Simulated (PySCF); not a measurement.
Compound: Pt(CS)4, C4PtS4 (singlet state).
Structure used (PBE0-D3(BJ)/def2-SVP), in Å, numbered top down from 1:
```xyz
9
C4PtS4 angstrom
Pt     0.0111   -0.0081    0.0002
C     -0.0041   -0.0130    1.9364
S     -0.0150   -0.0160    3.4810
C      1.8380   -0.0213   -0.6388
S      3.2952   -0.0322   -1.1500
C     -0.8831    1.5858   -0.6395
S     -1.5931    2.8587   -1.1505
C     -0.8995   -1.5824   -0.6641
S     -1.6167   -2.8409   -1.2004
```

Method used: PBE0-D3(BJ)/def2-SVP geometry optimisation, gas phase, def2 core potentials past Kr in PySCF.

**Question.** Which atoms are bound to Pt1, and at what distances?

**Answer.** 4 atoms: C4 1.935 Å, C8 1.936 Å, C2 1.936 Å, C6 1.936 Å. The nearest atom not counted as bound is S5, at 3.48 Å (others tie with it).

**Question.** List the angles at Pt1.

**Answer.** 
```
    angle  degrees  distance of the outer atoms (Å)
C6–Pt1–C8    109.8                             3.17
C2–Pt1–C4    109.7                             3.17
C2–Pt1–C8    109.7                             3.17
C4–Pt1–C6    109.4                             3.16
C2–Pt1–C6    109.2                             3.16
C4–Pt1–C8    109.0                             3.15
```

**Question.** What is the shape at Pt1?

**Answer.** Tetrahedral: angles from 109.0° to 109.8°; τ4 = (360° − α − β)/141° = 1.00 with α and β the two widest (0 for a square, 1 for a tetrahedron).

**Question.** What are the other bond lengths?

**Answer.** C2–S3 and 3 like bonds 1.545 Å.

**Question.** Give some angles away from the centre.

**Answer.** Pt1–C2–S3 179.9°.

Point group: Td (tolerance 0.08 Å). Charge 0, singlet. No frequency check.

The PBE0-D3(BJ)/def2-SVP geometry optimisation behind this (9 atoms in its input) needed 4.7 min of wall time on one thread of Arm Neoverse N1, with a peak memory of 0.71 GiB. The host was shared with other jobs.
